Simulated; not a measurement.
Values are calculated unless marked as measured or tabulated.
Excited configurations of neutral polonium: one electron is placed in a higher orbital outside [Hg] 6p3. The ground configuration is [Hg] 6p4. Level of theory: Dirac Kohn-Sham, PBEsol, spin-unpolarised, spherical densities, finite nucleus; open shells fill j = l - 1/2 first; Fermi nuclear charge, rms radius 5.5628 fm (a radial shooting solver on a logarithmic mesh with Libxc functionals). Excitation = E - E(ground); binding = E(ion) - E, where the ion is the core of charge +1; n* = 1/sqrt(2 binding) in atomic units, and the quantum defect is n - n*.

outer orbital  excitation (eV)  binding (eV)     n*  quantum defect  <r> (bohr)
5f5/2                    7.327         0.906  3.875           1.125       17.32
6d3/2                    6.387         1.847  2.714           3.286       8.198
6f5/2                    7.606         0.628  4.656           1.344       29.26
7s1/2                    4.811         3.423  1.994           5.006       6.285
7p1/2                    5.941         2.292  2.436           4.564       8.428
7d3/2                    7.071         1.163  3.421           3.579       15.98

The Delta-SCF ionisation energy is 8.233 eV (NIST Atomic Spectra Database: 8.418 eV, measured). Self-interaction in the functional shifts the binding energies and quantum defects, so they are the method's values and not measured ones. Spin polarisation and multiplet splitting are left out, so open shells lie too high by an amount that depends on their filling.

Beside tabulated values, note that spin-unpolarised runs miss the spin-polarisation part of the exchange energy of open shells.

Run times: 8 timed runs behind this needed 0.16 to 0.24 s of wall time each (median 0.19 s), on one thread (processor not recorded).
